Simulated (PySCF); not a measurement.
**Bond curve of SnAt**

Set-up: PySCF, scalar-relativistic core potentials, basis sets Sn def2-SVP with ECP28, At def2-SVP with ECP60. Energies in eV from Sn + At in their ground configurations at the same level. State: ²Π (doublet), unpaired electrons π ↑.

```json
{"R (Å)": "2.434", "M06": "-1.944", "UHF-CCSD(T)": "", "B97-3": "-1.643", "ωB97X": "-1.831"}
{"R (Å)": "2.547", "M06": "-2.565", "UHF-CCSD(T)": "-1.881", "B97-3": "-2.248", "ωB97X": "-2.404"}
{"R (Å)": "2.660", "M06": "-2.905", "UHF-CCSD(T)": "-2.232", "B97-3": "-2.579", "ωB97X": "-2.704"}
{"R (Å)": "2.745", "M06": "-3.028", "UHF-CCSD(T)": "-2.363", "B97-3": "-2.699", "ωB97X": "-2.802"}
{"R (Å)": "2.830", "M06": "-3.071", "UHF-CCSD(T)": "-2.412", "B97-3": "-2.740", "ωB97X": "-2.822"}
{"R (Å)": "2.915", "M06": "-3.053", "UHF-CCSD(T)": "-2.399", "B97-3": "-2.722", "ωB97X": "-2.784"}
{"R (Å)": "3.028", "M06": "-2.963", "UHF-CCSD(T)": "-2.314", "B97-3": "-2.633", "ωB97X": "-2.670"}
{"R (Å)": "3.170", "M06": "-2.784", "UHF-CCSD(T)": "-2.137", "B97-3": "-2.455", "ωB97X": "-2.461"}
{"R (Å)": "3.339", "M06": "-2.516", "UHF-CCSD(T)": "-1.869", "B97-3": "-2.188", "ωB97X": "-2.160"}
{"R (Å)": "3.566", "M06": "-2.134", "UHF-CCSD(T)": "", "B97-3": "-1.805", "ωB97X": "-1.731"}
```

Task: Put a parabola through the three lowest points of the M06 curve and estimate Re, k and ωe (reduced mass 76.32 u; 1 eV/Å² = 0.16022 mdyn/Å; ωe = 1302.8·√(k/μ) cm⁻¹).

Result: Through R = 2.745, 2.83, 2.915 Å the second-order coefficient is 4.22 eV/Å², so Re ≈ 2.847 Å, k ≈ 1.35 mdyn/Å and ωe ≈ 173 cm⁻¹. A polynomial fit of higher order to the unrounded M06 energies gives Re = 2.844 Å, k = 1.26 mdyn/Å, ωe = 168 cm⁻¹; anharmonicity and rounding make the difference.

The higher-order fit for each curve: M06: Re = 2.844 Å, ωe = 168 cm⁻¹, De = 3.07 eV; UHF-CCSD(T): Re = 2.852 Å, ωe = 167 cm⁻¹, De = 2.41 eV; B97-3: Re = 2.843 Å, ωe = 166 cm⁻¹, De = 2.74 eV; ωB97X: Re = 2.813 Å, ωe = 174 cm⁻¹, De = 2.82 eV.

Correlated steps freeze 8 core orbitals. Correlated levels converge slowly with the basis: in double zeta they bind strong bonds too weakly, by up to about 1 eV, and carry superposition errors of some tenths. These are scalar-relativistic numbers at best; spin–orbit coupling would shift them, the dissociation energy most. The state is the lowest determinant that a PBE0 search found; another state may lie lower at other levels.
